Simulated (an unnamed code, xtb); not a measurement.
PBE against PBE0 for ClGe2H3, multiplicity 1. Each level is taken at its own relaxed geometries (xtb for GFN2-xTB; the unnamed code for the rest; where no basis is named, def2-TZVP; DFT functionals carry a dispersion term only where D3 is named).

The structure compared is the lowest at PBE0 among those that both levels reach and that pass the checks made (modes over 15 cm⁻¹, clear bonding, no singlet with degenerate open orbitals and, where defined, T1 under 0.022 for singlets or 0.03 for open shells and <S²> within 0.1 of the pure value). Its geometry at PBE:

```xyz
6

Ge     1.5724    -1.1295    -0.4670
Ge    -0.6949    -0.0406    -0.0770
Cl     2.7030     0.5146     0.4867
H     -1.8845    -0.8849    -0.6155
H     -0.7596     1.3496    -0.7674
H     -0.9364     0.1908     1.4402
```
Charge 0, spin multiplicity 1.

```json
[
 {"quantity": "[Cl][GeH]=[GeH2] (C1) above [Cl][Ge][GeH3] (Cs) (kcal/mol)", "GFN2-xTB": "-", "PBE": "8.2", "PBE0": "___"},
 {"quantity": "[Cl][GeH2][GeH] (Cs) above [Cl][Ge][GeH3] (Cs) (kcal/mol)", "GFN2-xTB": "-", "PBE": "12.8", "PBE0": "___"},
 {"quantity": "mean Cl–Ge bond (Å)", "GFN2-xTB": "2.135", "PBE": "2.211", "PBE0": "___"},
 {"quantity": "mean Ge–Ge bond (Å)", "GFN2-xTB": "2.532", "PBE": "2.545", "PBE0": "___"},
 {"quantity": "mean Ge–H bond (Å)", "GFN2-xTB": "1.517", "PBE": "1.554", "PBE0": "___"},
 {"quantity": "highest mode (cm⁻¹)", "GFN2-xTB": "1915", "PBE": "2055", "PBE0": "___"},
 {"quantity": "harmonic zero-point energy (kcal/mol)", "GFN2-xTB": "13.48", "PBE": "14.23", "PBE0": "___"}
]
```

### Question
Estimate the withheld PBE0 values from the levels shown.

### Answer

- [Cl][GeH]=[GeH2] (C1) above [Cl][Ge][GeH3] (Cs) (kcal/mol), PBE0: 10.1
- [Cl][GeH2][GeH] (Cs) above [Cl][Ge][GeH3] (Cs) (kcal/mol), PBE0: 11.5
- mean Cl–Ge bond (Å), PBE0: 2.190
- mean Ge–Ge bond (Å), PBE0: 2.524
- mean Ge–H bond (Å), PBE0: 1.542
- highest mode (cm⁻¹), PBE0: 2131
- harmonic zero-point energy (kcal/mol), PBE0: 14.86

PBE − PBE0: [Cl][GeH]=[GeH2] (C1) above [Cl][Ge][GeH3] (Cs) (kcal/mol) -1.9; [Cl][GeH2][GeH] (Cs) above [Cl][Ge][GeH3] (Cs) (kcal/mol) +1.4; mean Cl–Ge bond (Å) +0.021; mean Ge–Ge bond (Å) +0.021; mean Ge–H bond (Å) +0.012; highest mode (cm⁻¹) -76; harmonic zero-point energy (kcal/mol) -0.63.

A dash: that level gave no like point that passes the checks.

Energy differences are electronic, without zero-point terms. The ab initio and DFT runs are restricted. Only some starts were tried; other isomers or loose complexes may lie lower. Modes are matched by rank, not by symmetry. 

PBE0 is itself an approximate functional, so these are differences between two approximations. Differences are taken before rounding.
Bonds are judged by distance (1.2 times the sum of covalent radii, 1.32 for bridging hydrogen, 1.5 where pieces are held stiffly; atoms across a flat four-ring of two O, N, S or halogen bridges, and doubly bridged s-block atoms, are not joined).
